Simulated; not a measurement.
Minus the highest occupied eigenvalue as an estimate of the ionisation energy, Ra60+ to Ra79+. The LB94 potential has the -1/r tail that LDA and GGA lack but no energy functional. Calculated with a radial shooting solver on a logarithmic mesh with Libxc functionals: Dirac Kohn-Sham, LB94 model potential, spin-unpolarised, spherical densities, finite nucleus; open shells fill j = l - 1/2 first; Fermi nuclear charge, rms radius 5.7211 fm.

species  configuration   HOMO  -e(HOMO) (eV)  <r> (bohr)  IE, NIST (eV)    kind
Ra60+        [Ar] 3d10  3d5/2         6540.0       0.143           6565  theory
Ra61+         [Ar] 3d9  3d5/2         6701.4       0.142           6718  theory
Ra62+         [Ar] 3d8  3d5/2         6864.4       0.142           6881  theory
Ra63+         [Ar] 3d7  3d5/2         7028.8       0.141           7056  theory
Ra64+         [Ar] 3d6  3d5/2         7194.7       0.140           7222  theory
Ra65+         [Ar] 3d5  3d5/2         7362.1       0.139           7380  theory
Ra66+         [Ar] 3d4  3d3/2         7703.5       0.133           7720  theory
Ra67+         [Ar] 3d3  3d3/2         7879.1       0.133           7890  theory
Ra68+         [Ar] 3d2  3d3/2         8056.1       0.132           8080  theory
Ra69+         [Ar] 3d1  3d3/2         8234.6       0.131           8250  theory
Ra70+             [Ar]  3p3/2         8733.3       0.153           8730  theory
Ra71+     [Ne] 3s2 3p5  3p3/2         8888.0       0.152           8880  theory
Ra72+     [Ne] 3s2 3p4  3p3/2         9043.6       0.152           9040  theory
Ra73+     [Ne] 3s2 3p3  3p3/2         9200.2       0.151           9200  theory
Ra74+     [Ne] 3s2 3p2  3p1/2        10218.2       0.136          10190  theory
Ra75+     [Ne] 3s2 3p1  3p1/2        10392.3       0.135          10360  theory
Ra76+         [Ne] 3s2  3s1/2        10766.6       0.145          10720  theory
Ra77+         [Ne] 3s1  3s1/2        10929.9       0.144          10890  theory
Ra78+             [Ne]  2p3/2          22884      0.0577          22900  theory
Ra79+     [He] 2s2 2p5  2p3/2          23295      0.0574          23300  theory

Reference values: NIST Atomic Spectra Database (exp. = measured, semi-emp. = semi-empirical, theory = theoretical value adopted there). Spin polarisation and multiplet splitting are left out.

Beside tabulated values, note that spin-unpolarised runs miss the spin-polarisation part of the exchange energy of open shells.

Time and hardware: 20 timed runs behind this needed 0.06 to 0.12 s of wall time each (median 0.095 s), on one thread (processor not recorded).
